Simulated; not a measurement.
A set of 12 reactions (atomization), with CCSD(T)/CBS values in kJ/mol:

```json
{"reaction": "`C=C[O][AlH][OH]` → Al• + 2 C• + 5 H• + 2 O•", "ΔE": "3993.2"}
{"reaction": "`[Cl][SnH]1[CH2]B[O]1` → B• + C• + Cl• + 4 H• + O• + Sn•", "ΔE": "3256.6"}
{"reaction": "`[F][Ge]([SH])([SH])[SH]` → F• + Ge• + 3 H• + 3 S•", "ΔE": "2444.2"}
{"reaction": "`C1=CC[Se]C=1` → 4 C• + 4 H• + Se•", "ΔE": "3634.7"}
{"reaction": "`CN=C=C(F)S` → 3 C• + F• + 4 H• + N• + S•", "ΔE": "3901.0"}
{"reaction": "`N#[C][GaH][OH]` → C• + Ga• + 2 H• + N• + O•", "ΔE": "2280.3"}
{"reaction": "`CC(C)(C)/N=C/C=N/C(C)(C)C` → 10 C• + 20 H• + 2 N•", "ΔE": "13072.8"}
{"reaction": "`BC(=C)O` → B• + 2 C• + 5 H• + O•", "ΔE": "3520.7"}
{"reaction": "`O[SiH2]/C=C\\[SiH](O)F` → 2 C• + F• + 7 H• + 2 O• + 2 Si•", "ΔE": "5576.5"}
{"reaction": "`C=CO[SiH2][SiH3]` → 2 C• + 8 H• + O• + 2 Si•", "ΔE": "4630.2"}
{"reaction": "`CO[Si](Cl)(Cl)[SeH]` → C• + 2 Cl• + 4 H• + O• + Se• + Si•", "ΔE": "3554.6"}
{"reaction": "`CO[SiH](F)[O][GeH3]` → C• + F• + Ge• + 7 H• + 2 O• + Si•", "ΔE": "4818.7"}
```

Isolated molecules relaxed with PBE0-D4/def2-TZVP; ΔE leaves out vibrations. CCSD(T)/CBS adds triple-zeta CCSD(T) − MP2 to the extrapolated MP2 energy (def2 sets, frozen cores). This one scheme is used for every species, atoms too. Double bonds are as drawn, so ΔE can hold a change between cis and trans. DFT in def2-TZVPP. No spin–orbit coupling; open shells (•) take unrestricted orbitals. Spin–orbit coupling would lower the free atoms: a little for Al, B, C, Cl, F, O, S, Si; clearly for Ga, Ge, Se; strongly for Sn. def2 core potentials past Kr. For Ga, Ge, Se, Sn outer-core shells are correlated without core-valence functions, so the limit isn't a true one: a few kJ/mol of doubt a bond, and 10 to 20 or more in all where bonds break to atoms. Scalar relativity is left out up to krypton. Each species was taken in one conformer, which may not be the lowest.

Q: Give the mean, mean absolute and largest difference (level minus CCSD(T)/CBS, kJ/mol) for: PBE-D4, r2SCAN-D4, PBE0-D4, ωB97M-V, PBE, PBE0, HF/def2-TZVPP, SCS-MP2/def2-TZVPP, CCSD/def2-TZVPP, CCSD(T)/def2-TZVPP, HF/def2-QZVPP, MP2/def2-QZVPP, SCS-MP2/def2-QZVPP, MP2/CBS(def2). (Estimate.)

A: the program gave:
```tsv
level	mean	mean absolute	largest
PBE-D4	99.2	100.8	339.5
r2SCAN-D4	12.5	21.2	49.0
PBE0-D4	2.2	48.0	127.7
ωB97M-V	5.1	15.6	52.5
PBE	70.7	77.0	260.2
PBE0	-22.1	53.2	-112.6
HF/def2-TZVPP	-1291.4	1291.4	-3470.0
SCS-MP2/def2-TZVPP	-64.0	64.9	-168.8
CCSD/def2-TZVPP	-202.2	202.2	-491.3
CCSD(T)/def2-TZVPP	-122.5	122.5	-297.6
HF/def2-QZVPP	-1284.3	1284.3	-3457.7
MP2/def2-QZVPP	43.9	46.6	68.1
SCS-MP2/def2-QZVPP	17.6	18.1	50.8
MP2/CBS(def2)	93.6	93.6	176.2
```

The largest T1 diagnostic in the set is 0.033, for `C1=CC[Se]C=1` (customary mark 0.02).

CCSD(T)/CBS is a level of theory with its own doubt, and the functionals carry their triple-zeta basis error, so these figures describe this set and don't rank the functionals.

Wall-clock times of runs on species here (6 to 32 atoms): PBE-D4/def2-TZVPP single point (12 runs), 2.4 to 13 s each on 2 to 11 threads, plus one NVIDIA H100 GPU for 4 of the runs; r2SCAN-D4/def2-TZVPP single point (12 runs), 3.4 to 18 s each on 2 to 11 threads, plus one NVIDIA H100 GPU for 4 of the runs; B97M-V/def2-TZVPP single point (7 runs), 4.2 to 30 s each on 2 to 11 threads, plus one NVIDIA H100 GPU for 2 of the runs; MP2/def2-QZVPP single point (12 runs), 9.5 to 74 s each on 2 to 11 threads, plus one NVIDIA H100 GPU for 4 of the runs; PBE0-D4/def2-TZVP relaxation (12 runs), 14 to 92 s each on 2 to 11 threads, plus one NVIDIA H100 GPU for 4 of the runs; PBE0-D4/def2-TZVP vibrational analysis (6 runs), 1.9 to 6.5 min each on 2 to 4 threads, plus one NVIDIA H100 GPU for one of the runs. They ran on various AMD EPYC, Arm Neoverse and Intel Xeon processors (where recorded). Some hosts and some GPUs were shared with other jobs. The program was a development build.
